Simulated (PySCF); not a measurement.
Results of a calculation; reference values are marked as such.
# C3H8FGeO

The system: C3H8FGeO, a small molecule (built as: C site whose three back bonds go to CH3, OGeH3, F; end group CH2); neutral, doublet. The structure, one conformer, was relaxed in the gas phase by PBE0-D3(BJ)/def2-SVP. No frequency run checks that it is a minimum.

SMILES: [CH2]C(C)(F)[O][GeH3]

```xyz
14

C    -0.015   -0.499   -0.221
C    -1.349   -1.102    0.171
O     0.448    0.347    0.763
Ge    0.560    2.125    0.495
F    -0.258    0.276   -1.380
C     1.021   -1.510   -0.569
H    -1.711   -1.790   -0.606
H    -1.244   -1.645    1.119
H    -2.083   -0.293    0.302
H    -0.829    2.704    0.182
H     1.067    2.605    1.861
H     1.572    2.436   -0.618
H     2.043   -1.370   -0.215
H     0.783   -2.316   -1.266
```
(Å; atoms numbered from 1)

EPR values by unrestricted B3LYP, IGLO-III on C F O, def2-TZVP-core on Ge, pcH-1 on H (-core: s and p functions uncontracted, three tight s functions added).

Q: Predict g and the largest hyperfine couplings. Where does the spin sit?

A: g = 2.0021, 2.0021, 2.0027. The spin sits on C6 (110 %, bonded to 1 C + 2 H) by Mulliken populations.
```
atom  isotope  isotropic (MHz)  dipolar, principal values (MHz)
  F5      19F            243.0              -93.7, -89.5, 183.2
  C6      13C             89.2              -80.2, -79.7, 159.9
 H13       1H            -65.2                -38.5, -1.0, 39.5
 H14       1H            -63.7                -38.4, -1.2, 39.6
  C2      13C             18.5                  -2.5, -2.0, 4.6
  C1      13C            -20.2                   -2.0, 0.0, 2.0
```

Q: How do the isotropic couplings move with BHandHLYP?

A: F5 243.0 to 252.9 MHz, C6 89.2 to 115.8 MHz, H13 -65.2 to -77.1 MHz, H14 -63.7 to -74.8 MHz.

Hyperfine couplings lack scalar relativity, which matters from Cu on.

Of two timed runs behind this (inputs of 14 atoms), the shorter took 2.9 min of wall time and the longer 3.2 min, on one thread of Intel Xeon Platinum 8259CL. The hosts were shared, so the times are rough.
